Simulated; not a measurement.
Program: an electronic-structure code.

The input (input.yaml):

```yaml
crystal:
  lattice:
    - [7.398, 0.0, 0.0]
    - [-3.699, 6.406856, 0.0]
    - [0.0, 0.0, 11.0]
  atoms:
    - { symbol: C, position: [0.0002396, 0.01402236, 0.06088026] }
    - { symbol: C, position: [0.22360012, 0.12568447, 0.06097413] }
    - { symbol: C, position: [0.00140238, 0.34793302, 0.06106267] }
    - { symbol: C, position: [0.22242077, 0.45844496, 0.06102256] }
    - { symbol: C, position: [0.00083204, 0.68008022, 0.06091823] }
    - { symbol: C, position: [0.22300116, 0.79118775, 0.06099536] }
    - { symbol: C, position: [0.33469014, 0.01457462, 0.06103996] }
    - { symbol: C, position: [0.55571998, 0.12509509, 0.06112519] }
    - { symbol: C, position: [0.33409873, 0.34672701, 0.0610138] }
    - { symbol: C, position: [0.55630033, 0.45782658, 0.06099732] }
    - { symbol: C, position: [0.33349808, 0.68063877, 0.06101662] }
    - { symbol: C, position: [0.55689068, 0.79233645, 0.06099978] }
    - { symbol: C, position: [0.66744959, 0.01341466, 0.06111184] }
    - { symbol: C, position: [0.88969047, 0.12451979, 0.06103308] }
    - { symbol: C, position: [0.66685393, 0.34730243, 0.06109684] }
    - { symbol: C, position: [0.89028054, 0.4590354, 0.06104525] }
    - { symbol: C, position: [0.66802509, 0.68124123, 0.06086606] }
    - { symbol: C, position: [0.88910938, 0.79178517, 0.0608415] }
    - { symbol: P, position: [0.8933574, 0.81039149, 0.3783803] }
    - { symbol: H, position: [0.7594224, 0.88421325, 0.33458446] }
    - { symbol: H, position: [0.74665843, 0.59958377, 0.34481902] }
    - { symbol: H, position: [0.80843236, 0.78077532, 0.49863035] }
basis:
  ecutwfc: 420.0
kpoints:
  mp_grid: { grid: [2, 2, 1] }
hamiltonian:
  xc: pbesol
  pseudopotentials: { kind: paw, paw: { folder: soft_1 } }
scf:
  occupations: { method: fermi_dirac, width: 0.05 }
  lower_state_search: "off"
  max_iter: 64
neb:
  images: 3
  f_tol: 0.05
  max_iterations: 6
  order_check: false
  final_atoms:
    - { symbol: C, position: [0.0002396, 0.01402236, 0.06088026] }
    - { symbol: C, position: [0.22360012, 0.12568447, 0.06097413] }
    - { symbol: C, position: [0.00140238, 0.34793302, 0.06106267] }
    - { symbol: C, position: [0.22242077, 0.45844496, 0.06102256] }
    - { symbol: C, position: [0.00083204, 0.68008022, 0.06091823] }
    - { symbol: C, position: [0.22300116, 0.79118775, 0.06099536] }
    - { symbol: C, position: [0.33469014, 0.01457462, 0.06103996] }
    - { symbol: C, position: [0.55571998, 0.12509509, 0.06112519] }
    - { symbol: C, position: [0.33409873, 0.34672701, 0.0610138] }
    - { symbol: C, position: [0.55630033, 0.45782658, 0.06099732] }
    - { symbol: C, position: [0.33349808, 0.68063877, 0.06101662] }
    - { symbol: C, position: [0.55689068, 0.79233645, 0.06099978] }
    - { symbol: C, position: [0.66744959, 0.01341466, 0.06111184] }
    - { symbol: C, position: [0.88969047, 0.12451979, 0.06103308] }
    - { symbol: C, position: [0.66685393, 0.34730243, 0.06109684] }
    - { symbol: C, position: [0.89028054, 0.4590354, 0.06104525] }
    - { symbol: C, position: [0.66802509, 0.68124123, 0.06086606] }
    - { symbol: C, position: [0.88910938, 0.79178517, 0.0608415] }
    - { symbol: P, position: [0.8933574, 0.81039149, 0.3783803] }
    - { symbol: H, position: [0.7594224, 0.88421325, 0.33458446] }
    - { symbol: H, position: [0.74665843, 0.59958377, 0.34481902] }
    - { symbol: H, position: [0.80843236, 0.78077532, 0.49863035] }
```

Run as:

```bash
$ dft run input.yaml --threads 1 --pin off --max-ram 3072MiB --backend cpu --events-out ev --progress --plain --runs-dir out
```

Question: What does the program answer?

Answer: The input was rejected before any iteration.

```
Error: invalid value for `neb.final_atoms`: is identical to crystal.atoms — the two endpoints must differ for a path to exist
```

Time and hardware: the PBEsol path search behind this (22 atoms in its input) lasted 0.03 s of wall time on one thread of Arm Neoverse V1. The host was shared with other jobs. The program was a development build.
